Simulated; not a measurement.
The numbers below are computed, except where a source is named.
The radium ion Ra18+, configuration [Xe] 4f14 5d2 (the NIST ground configuration).

Code: a radial shooting solver on a logarithmic mesh with Libxc functionals. Model: scalar-relativistic Kohn-Sham, LDA (Slater exchange, VWN5 correlation), spin-polarised, spherical densities, finite nucleus; open shells are filled with parallel spins first (spin-orbit coupling, left out, can overturn this in heavy ions); Fermi nuclear charge, rms radius 5.7211 fm.

Energy parts (hartree):
total: -24839.9638
kinetic: 28693.8734
electron-nucleus: -61500.3184
Hartree: 8375.6422
exchange-correlation: -409.1610

Orbitals (lengths in bohr, moments of r in powers of bohr; r(90%) holds 90 % of the orbital's charge):
1s up: occ. 1; eigenvalue (hartree) -3837.459; r(90%) 0.0269; <r^4> 2.480e-07; <r> 0.01458; <r^2> 0.0002967
1s down: occ. 1; eigenvalue (hartree) -3837.458; r(90%) 0.0269; <r^4> 2.480e-07; <r> 0.01458; <r^2> 0.0002967
2s up: occ. 1; eigenvalue (hartree) -716.7683; r(90%) 0.0955; <r^4> 0.00003467; <r> 0.06124; <r^2> 0.004457
2s down: occ. 1; eigenvalue (hartree) -716.7518; r(90%) 0.0955; <r^4> 0.00003467; <r> 0.06124; <r^2> 0.004457
2p up: occ. 3; eigenvalue (hartree) -606.7406; r(90%) 0.0922; <r^4> 0.00003024; <r> 0.05640; <r^2> 0.003897
2p down: occ. 3; eigenvalue (hartree) -606.7263; r(90%) 0.0922; <r^4> 0.00003024; <r> 0.05640; <r^2> 0.003897
3s up: occ. 1; eigenvalue (hartree) -188.0319; r(90%) 0.232; <r^4> 0.001228; <r> 0.1579; <r^2> 0.02855
3s down: occ. 1; eigenvalue (hartree) -188.0228; r(90%) 0.232; <r^4> 0.001228; <r> 0.1579; <r^2> 0.02855
3p up: occ. 3; eigenvalue (hartree) -157.0996; r(90%) 0.241; <r^4> 0.001418; <r> 0.1611; <r^2> 0.03011
3p down: occ. 3; eigenvalue (hartree) -157.0899; r(90%) 0.241; <r^4> 0.001418; <r> 0.1611; <r^2> 0.03011
3d up: occ. 5; eigenvalue (hartree) -128.3195; r(90%) 0.226; <r^4> 0.001089; <r> 0.1462; <r^2> 0.02498
3d down: occ. 5; eigenvalue (hartree) -128.3063; r(90%) 0.226; <r^4> 0.001089; <r> 0.1462; <r^2> 0.02498
4s up: occ. 1; eigenvalue (hartree) -56.17113; r(90%) 0.491; <r^4> 0.02530; <r> 0.3433; <r^2> 0.1329
4s down: occ. 1; eigenvalue (hartree) -56.15439; r(90%) 0.491; <r^4> 0.02529; <r> 0.3433; <r^2> 0.1329
4p up: occ. 3; eigenvalue (hartree) -46.00805; r(90%) 0.531; <r^4> 0.03432; <r> 0.3676; <r^2> 0.1534
4p down: occ. 3; eigenvalue (hartree) -45.99092; r(90%) 0.531; <r^4> 0.03428; <r> 0.3675; <r^2> 0.1533
4d up: occ. 5; eigenvalue (hartree) -35.13805; r(90%) 0.565; <r^4> 0.04337; <r> 0.3819; <r^2> 0.1678
4d down: occ. 5; eigenvalue (hartree) -35.11793; r(90%) 0.565; <r^4> 0.04326; <r> 0.3818; <r^2> 0.1676
4f up: occ. 7; eigenvalue (hartree) -23.38421; r(90%) 0.593; <r^4> 0.05197; <r> 0.3816; <r^2> 0.1707
4f down: occ. 7; eigenvalue (hartree) -23.36196; r(90%) 0.592; <r^4> 0.05162; <r> 0.3812; <r^2> 0.1703
5s up: occ. 1; eigenvalue (hartree) -21.56042; r(90%) 0.985; <r^4> 0.4158; <r> 0.7028; <r^2> 0.5501
5s down: occ. 1; eigenvalue (hartree) -21.47541; r(90%) 0.984; <r^4> 0.4137; <r> 0.7017; <r^2> 0.5485
5p up: occ. 3; eigenvalue (hartree) -18.25461; r(90%) 1.09; <r^4> 0.6106; <r> 0.7718; <r^2> 0.6648
5p down: occ. 3; eigenvalue (hartree) -18.15876; r(90%) 1.09; <r^4> 0.6087; <r> 0.7709; <r^2> 0.6634
5d up: occ. 2; eigenvalue (hartree) -14.48175; r(90%) 1.22; <r^4> 0.9724; <r> 0.8611; <r^2> 0.8319
5d down: occ. 0; eigenvalue (hartree) -14.38005; r(90%) 1.22; <r^4> 0.9735; <r> 0.8608; <r^2> 0.8316

The highest occupied level is 5d up at -394.07 eV. For comparison, the ionisation energy in NIST's Atomic Spectra Database is 409 eV (theoretical). In exact Kohn-Sham theory the highest level is minus the ionisation energy, but local and semilocal functionals leave it too shallow, through self-interaction and a potential that decays too fast; potentials with the right tail come closer.

Cost: the calculation behind this took 0.27 s of wall time on one thread (processor not recorded).
